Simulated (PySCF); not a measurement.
## Gas-phase XPS of B(OMe2)F3, computed

Compound: B(OMe2)F3, C2H6BF3O.
Z-matrix (Å and degrees, PBE0-D3(BJ)/def2-SVP geometry), rows numbered from 1:
```
B 
O   1  1.6925
C   2  1.4238  1  114.62
C   2  1.4233  1  114.81  3  -135.54
H   3  1.0946  2  106.50  1    45.19
H   3  1.1012  2  110.22  1   -74.29
H   3  1.0991  2  108.90  1   164.23
H   4  1.1011  2  110.27  1    74.48
H   4  1.0991  2  108.89  1  -164.00
H   4  1.0946  2  106.49  1   -45.01
F   1  1.3519  2  102.18  3  -173.08
F   1  1.3578  2  102.57  3    67.23
F   1  1.3526  2  102.14  3   -52.38
```

Level of theory: delta-SCF UKS SCAN, pcX-2 on the ionised atom, pcseg-1 elsewhere, spin-free X2C in PySCF. Vertical ΔSCF values, vacuum level as zero.

Question: List the computed XPS lines with their assignment.

Answer: 
```tsv
atom(s)	bonded to	level	binding energy (eV)	count
B1	3 F and O	B 1s	200.11	1
C3/C4	O and 3 H	C 1s	293.44	2
O2	2 C and B	O 1s	540.89	1
F11/F12/F13	B	F 1s	692.43	3
```

Question: Which effective nuclear charge Zeff reproduces each element's mean 1s value in the hydrogen-like formula E = 13.606 eV × Zeff²?

Answer: B (Z = 5): mean 200.1 eV, Zeff = 3.84, Z − Zeff = 1.16; C (Z = 6): mean 293.4 eV, Zeff = 4.64, Z − Zeff = 1.36; O (Z = 8): mean 540.9 eV, Zeff = 6.31, Z − Zeff = 1.69; F (Z = 9): mean 692.4 eV, Zeff = 7.13, Z − Zeff = 1.87. Means run over the listed sites, weighted by atom count.

Topologically equivalent atoms share the value of their first member; where this conformer doesn't relate them by symmetry, their own values could differ. Geometry: PBE0-D3(BJ)/def2-SVP; no solvent, vibrations or thermal averaging.

The run took 84 s wall, 71 s CPU on an Intel Xeon at 2.50 GHz with one thread (shared host), and the process peaked at 0.58 GiB of memory.
